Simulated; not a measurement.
Values are calculated unless marked as measured or tabulated.
Isoelectronic series with 59 electrons, each ion in its NIST ground configuration. Level of theory: Dirac Kohn-Sham, PBE, spin-unpolarised, spherical densities, finite nucleus; open shells fill j = l - 1/2 first; Fermi nuclear charge, rms radius of each element as measured or else 0.836 A^(1/3) + 0.57 fm (a radial shooting solver on a logarithmic mesh with Libxc functionals). Total energies (hartree) and mean radii <r> (bohr) (* marks an orbital that is empty in some or all of the ions):

| ion | configuration | E (hartree) | 4f7/2* | 4f5/2 | 4d5/2 | 4d3/2 |
|---|---|---|---|---|---|---|
| Pr | [Xe] 4f3 6s2 | -9242.1627 | 1.234 | 1.203 | 0.7317 | 0.7217 |
| Sm3+ | [Xe] 4f5 | -10432.3817 | 0.9128 | 0.9025 | 0.6722 | 0.6620 |
| Tb6+ | [Kr] 4d10 4f8 5s2 5p3 | -11708.4648 | 0.7879 | 0.7798 | 0.6257 | 0.6152 |
| Er9+ | [Kr] 4d10 4f10 5s2 5p1 | -13074.7904 | 0.6864 | 0.6797 | 0.5821 | 0.5716 |
| Lu12+ | [Kr] 4d10 4f11 5s2 | -14533.3182 | 0.6028 | 0.5969 | 0.5409 | 0.5305 |
| W15+ | [Kr] 4d10 4f11 5s2 | -16085.4316 | 0.5333 | 0.5282 | 0.5018 | 0.4918 |
| Ir18+ | [Kr] 4d10 4f12 5s1 | -17733.5642 | 0.4871 | 0.4822 | 0.4703 | 0.4603 |
| Hg21+ | [Kr] 4d10 4f13 | -19481.9869 | 0.4494 | 0.4446 | 0.4424 | 0.4324 |
| Bi24+ | [Kr] 4d10 4f13 | -21332.5451 | 0.4138 | 0.4091 | 0.4154 | 0.4056 |
| Rn27+ | [Kr] 4d10 4f13 | -23288.9943 | 0.3840 | 0.3795 | 0.3915 | 0.3818 |
| Ac30+ | [Kr] 4d10 4f13 | -25356.4819 | 0.3587 | 0.3542 | 0.3702 | 0.3605 |
| U33+ | [Kr] 4d10 4f13 | -27538.7957 | 0.3368 | 0.3323 | 0.3510 | 0.3413 |
| Am36+ | [Kr] 4d10 4f13 | -29842.9225 | 0.3176 | 0.3132 | 0.3337 | 0.3239 |

Time and hardware: 13 timed runs behind this needed 0.13 to 0.16 s of wall time each (median 0.14 s), on one thread (processor not recorded).
